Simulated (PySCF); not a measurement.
A series of related molecules.

All values: wB97X-D/def2-SVPD (PySCF) at PBE0-D3(BJ)/def2-SVP geometries, gas phase, one conformer each. Core orbitals are frozen in the response; Δα² is half the sum of the squared differences of the principal polarisabilities.

Task: Rank by mean static polarisability, highest first.
A. `CC(=O)NCCB(F)F`
B. `[H]/N=C\CCB(F)F`
C. `FB(F)CCO[Si](C)(C)C`
D. `C(B(F)F)CC(Cl)Cl`
E. `BCCB(F)F`
F. `FB(F)CCCC(F)(F)F`

Result: C (15.11 Å³), D (11.30 Å³), A (10.79 Å³), F (9.38 Å³), B (8.48 Å³), E (7.69 Å³).

Task: Rank by HOMO energy, lowest first.
A. `C(CB(F)F)C(F)F`
B. `BCCB(F)F`
C. `[H]/N=C\CCB(F)F`
D. `C1CC1CCB(F)F`
E. `ClCCB(F)F`
F. `FB(F)CCB(Cl)Cl`

Result: A (-11.51 eV), F (-11.09 eV), B (-10.96 eV), E (-10.54 eV), D (-10.03 eV), C (-9.65 eV).

Task: Rank by polarisability anisotropy Δα, highest first.
A. `[CH3:1][Si:2]([CH3:3])([CH3:4])[O:5][CH2:6][CH2:7][B:8]([F:9])[F:10]` with Si2–O5–C6–C7 -178°, O5–C6–C7–B8 -177°, C6–C7–B8–F9 -177°
B. `[H]/[N:1]=[CH:2]\[CH2:3][CH2:4][B:5]([F:6])[F:7]` with N1–C2–C3–C4 127°, C2–C3–C4–B5 178°, C3–C4–B5–F6 -4°
C. `[CH3:1][C:2](=[O:3])[NH:4][CH2:5][CH2:6][B:7]([F:8])[F:9]` with C1–C2–N4–C5 -176°, C2–N4–C5–C6 91°, N4–C5–C6–B7 -179°, C5–C6–B7–F8 2°
D. `[F:1][B:2]([F:3])[CH2:4][CH2:5][CH:6]([F:7])[F:8]` with F1–B2–C4–C5 -168°, B2–C4–C5–C6 -172°, C4–C5–C6–F7 178°
E. `[F:1][B:2]([F:3])[CH2:4][CH2:5][B:6]([Cl:7])[Cl:8]` with F1–B2–C4–C5 -150°, B2–C4–C5–B6 61°, C4–C5–B6–Cl7 -15°
F. `[CH2:1]=[C:2]([CH3:3])[CH2:4][CH2:5][B:6]([F:7])[F:8]` with C1–C2–C4–C5 4°, C2–C4–C5–B6 60°, C4–C5–B6–F7 42°

Result: E (3.57 Å³), C (3.34 Å³), B (3.07 Å³), F (2.78 Å³), A (2.56 Å³), D (1.66 Å³).

All values together:

| SMILES | formula | μ (D) | HOMO (eV) | LUMO (eV) | α (Å³) | Δα (Å³) | electrons | α per electron (Å³) | ΔSCF removal energy (eV) |
| --- | --- | --- | --- | --- | --- | --- | --- | --- | --- |
| C=C(C)CCB(F)F | C5H9BF2 | 2.18 | -9.20 | 1.90 | 10.92 | 2.78 | 62 | 0.176 | 9.42 |
| FB(F)CCC(Cl)Cl | C3H5BCl2F2 | 1.34 | -10.79 | 1.44 | 11.30 | 1.84 | 80 | 0.141 | – |
| FB(F)CCCC(F)(F)F | C4H6BF5 | 2.20 | -11.65 | 1.68 | 9.38 | 1.85 | 80 | 0.117 | 12.05 |
| BCCB(F)F | C2H6B2F2 | 1.97 | -10.96 | 0.58 | 7.69 | 1.58 | 46 | 0.167 | 11.37 |
| FB(F)CCC1CC1 | C5H9BF2 | 1.78 | -10.03 | 1.90 | 10.47 | 2.70 | 62 | 0.169 | 10.28 |
| O=CCCB(F)F | C3H5BF2O | 5.71 | -10.74 | -0.26 | 7.54 | 1.86 | 54 | 0.140 | 11.12 |
| FB(F)CCB(Cl)Cl | C2H4B2Cl2F2 | 2.30 | -11.09 | 0.30 | 11.24 | 3.57 | 78 | 0.144 | 11.45 |
| [H]/N=C\CCB(F)F | C3H6BF2N | 1.09 | -9.65 | 1.44 | 8.48 | 3.07 | 54 | 0.157 | 10.11 |
| FB(F)CCC(F)F | C3H5BF4 | 1.68 | -11.51 | 1.69 | 7.61 | 1.66 | 64 | 0.119 | 11.93 |
| FB(F)CCCl | C2H4BClF2 | 0.56 | -10.54 | 1.59 | 7.73 | 2.79 | 56 | 0.138 | – |
| CC(=O)NCCB(F)F | C4H8BF2NO | 4.44 | -9.39 | 1.74 | 10.79 | 3.34 | 70 | 0.154 | 9.65 |
| C[Si](C)(C)OCCB(F)F | C5H13BF2OSi | 1.93 | -9.63 | 1.81 | 15.11 | 2.56 | 88 | 0.172 | 9.72 |

Conformers: `[CH2:1]=[C:2]([CH3:3])[CH2:4][CH2:5][B:6]([F:7])[F:8]` with C1–C2–C4–C5 4°, C2–C4–C5–B6 60°, C4–C5–B6–F7 42°; `[F:1][B:2]([F:3])[CH2:4][CH2:5][CH:6]([Cl:7])[Cl:8]` with F1–B2–C4–C5 174°, B2–C4–C5–C6 179°, C4–C5–C6–Cl7 -62°; `[F:1][B:2]([F:3])[CH2:4][CH2:5][CH2:6][C:7]([F:8])([F:9])[F:10]` with F1–B2–C4–C5 -167°, B2–C4–C5–C6 67°, C4–C5–C6–C7 176°; `[BH2:1][CH2:2][CH2:3][B:4]([F:5])[F:6]` with H–B1–C2–C3 -11° and 172°, B1–C2–C3–B4 -59°, C2–C3–B4–F5 176°; `[F:1][B:2]([F:3])[CH2:4][CH2:5][CH:6]1[CH2:7][CH2:8]1` with F1–B2–C4–C5 -3°, B2–C4–C5–C6 -179°, C4–C5–C6–C7 82°; `[O:1]=[CH:2][CH2:3][CH2:4][B:5]([F:6])[F:7]` with O1–C2–C3–C4 -12°, C2–C3–C4–B5 23°, C3–C4–B5–F6 -130°; `[F:1][B:2]([F:3])[CH2:4][CH2:5][B:6]([Cl:7])[Cl:8]` with F1–B2–C4–C5 -150°, B2–C4–C5–B6 61°, C4–C5–B6–Cl7 -15°; `[H]/[N:1]=[CH:2]\[CH2:3][CH2:4][B:5]([F:6])[F:7]` with N1–C2–C3–C4 127°, C2–C3–C4–B5 178°, C3–C4–B5–F6 -4°; `[F:1][B:2]([F:3])[CH2:4][CH2:5][CH:6]([F:7])[F:8]` with F1–B2–C4–C5 -168°, B2–C4–C5–C6 -172°, C4–C5–C6–F7 178°; `[F:1][B:2]([F:3])[CH2:4][CH2:5][Cl:6]` with F1–B2–C4–C5 173°, B2–C4–C5–Cl6 179°; `[CH3:1][C:2](=[O:3])[NH:4][CH2:5][CH2:6][B:7]([F:8])[F:9]` with C1–C2–N4–C5 -176°, C2–N4–C5–C6 91°, N4–C5–C6–B7 -179°, C5–C6–B7–F8 2°; `[CH3:1][Si:2]([CH3:3])([CH3:4])[O:5][CH2:6][CH2:7][B:8]([F:9])[F:10]` with Si2–O5–C6–C7 -178°, O5–C6–C7–B8 -177°, C6–C7–B8–F9 -177°.

A dash marks a removal energy that wasn't run or isn't settled.

Task: By how much does the ΔSCF value exceed −ε(HOMO) over the species that have both?

Result: By 0.08 to 0.46 eV, 0.32 eV on average, over 10 species.

Cost: 12 timed runs behind this (TDDFT wB97X-D/def2-SVPD; inputs of 10 to 23 atoms) took 53 s to 14 min of wall time each (median 3.7 min), on one thread of various Arm Neoverse and Intel Xeon processors. The hosts were shared with other jobs, which can slow a run.
